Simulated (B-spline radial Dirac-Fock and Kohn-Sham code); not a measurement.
## Form factor and incoherent scattering function of Hs⁶³⁺

System: hassium as Hs⁶³⁺, [Kr] 4d9 (predicted ground configuration).

The run's input, task.json:

```json
{"items": [{
  "Z": 108,
  "q": 63,
  "cfg": [[1, 0, 2], [2, 0, 2], [2, 1, 6], [3, 0, 2], [3, 1, 6], [3, 2, 10], [4, 0, 2], [4, 1, 6], [4, 2, 9]],
  "A": 269,
  "rrms": 5.9666,
  "do": ["scatter"],
  "s": [0.0, 0.05, 0.1, 0.15, 0.2, 0.25, 0.3, 0.35, 0.4, 0.45, 0.5, 0.6, 0.7, 0.8, 0.9, 1.0, 1.1, 1.2, 1.4, 1.6, 1.8, 2.0, 2.5, 3.0, 3.5, 4.0, 5.0, 6.0],
  "pz": [0, 0.1, 0.2, 0.3, 0.4, 0.5, 0.6, 0.8, 1.0, 1.2, 1.4, 1.6, 1.8, 2.0, 2.5, 3.0, 4.0, 5.0, 7.0, 10.0, 15.0, 20.0, 30.0, 40.0, 60.0, 100.0],
  "hv_scatter": [1000, 5000, 8047.8, 30000, 100000, 200000, 500000, 1000000]
}]}
```

Run with: `python xray_run.py task.json out`

Method: Dirac-Fock densities. Computed with a radial B-spline solver. f₀ is the Fourier transform of the spherical electron density, S the Waller-Hartree incoherent function, and s = sin θ/λ. The electron scattering factor follows from the Mott-Bethe formula f_e = 0.023934 Å⁻¹·(Z − f₀)/s².

```
s (Å⁻¹)      f₀       S  f_e (Å)
      0  45.000   0.000        –
   0.05  44.973   0.023  603.399
    0.1  44.890   0.092  151.046
   0.15  44.754   0.206   67.277
    0.2  44.564   0.365   37.957
   0.25  44.322   0.566   24.385
    0.3  44.029   0.808   17.012
   0.35  43.687   1.088   12.566
    0.4  43.297   1.405    9.679
   0.45  42.862   1.755    7.699
    0.5  42.384   2.135    6.282
    0.6  41.309   2.975    4.434
    0.7  40.096   3.900    3.317
    0.8  38.769   4.885    2.589
    0.9  37.353   5.907    2.087
      1  35.874   6.948    1.726
    1.1  34.357   7.989    1.457
    1.2  32.827   9.020    1.249
    1.4  29.810  11.018    0.955
    1.6  26.970  12.911    0.758
    1.8  24.405  14.697    0.618
      2  22.168  16.389    0.514
    2.5  17.998  20.248    0.345
      3  15.356  23.522    0.246
    3.5  13.476  26.158    0.185
      4  11.862  28.255    0.144
      5   8.986  31.459    0.095
      6   6.881  33.921    0.067
```

f₀ starts at the number of electrons, 45, and has fallen to half at s ≈ 1.97 Å⁻¹. The sum of ⟨r²⟩ over the electrons is 1.489 bohr². For an ion f_e diverges as s goes to zero, because of the net charge.
